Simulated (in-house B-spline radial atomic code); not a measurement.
A radial electron density 4πr²n(r) was computed for an atom or ion in its tabulated ground configuration with an all-electron radial atomic-structure program (B-spline basis); method: Dirac-Hartree-Fock, average of configuration. Columns: r (bohr), 4πr²n(r) (electrons per bohr), bar.

```
0.000196    4.698 #
0.000231     5.99 #
0.000273    7.615 ##
0.000322    9.593 ##
0.000379    11.98 ###
0.000447    14.93 ###
0.000528    18.55 ####
0.000622    22.84 #####
0.000734    28.06 #######
0.000866    34.26 ########
 0.00102    41.52 ##########
  0.0012    49.91 ############
 0.00142    59.94 ##############
 0.00167    70.92 #################
 0.00197    83.35 ###################
 0.00233    97.06 #######################
 0.00275    111.3 ##########################
 0.00324    125.6 #############################
 0.00382    139.2 ################################
 0.00451    151.4 ###################################
 0.00531    160.7 #####################################
 0.00627    166.4 #######################################
 0.00739    167.6 #######################################
 0.00872    164.3 ######################################
  0.0103    157.5 #####################################
  0.0121    149.6 ###################################
  0.0143    143.4 #################################
  0.0169    142.5 #################################
  0.0199    149.1 ###################################
  0.0235    162.7 ######################################
  0.0277    178.4 ##########################################
  0.0326    188.9 ############################################
  0.0385    186.8 ############################################
  0.0454    169.6 ########################################
  0.0535    143.6 #################################
  0.0631    121.3 ############################
  0.0745    113.8 ###########################
  0.0878    120.6 ############################
   0.104    127.8 ##############################
   0.122    119.3 ############################
   0.144    90.64 #####################
    0.17    53.51 ############
     0.2    24.09 ######
   0.236    7.697 ##
   0.279    1.647 
   0.329   0.2318 
   0.388  0.01951 
   0.457 0.0009277
```

(1) Which atom or ion is it?
A. Fm79+
B. No79+
C. No80+
D. No78+

Results:

(1) B. The area under the curve, ∫4πr²n dr = ∫r·4πr²n d(ln r) on this logarithmic grid, is 23 electrons, which only this option has. The configuration is [Ar] 3d5.

Cost: a run of the calculation behind this took 0.57 s (wall time) on one thread (processor not recorded).
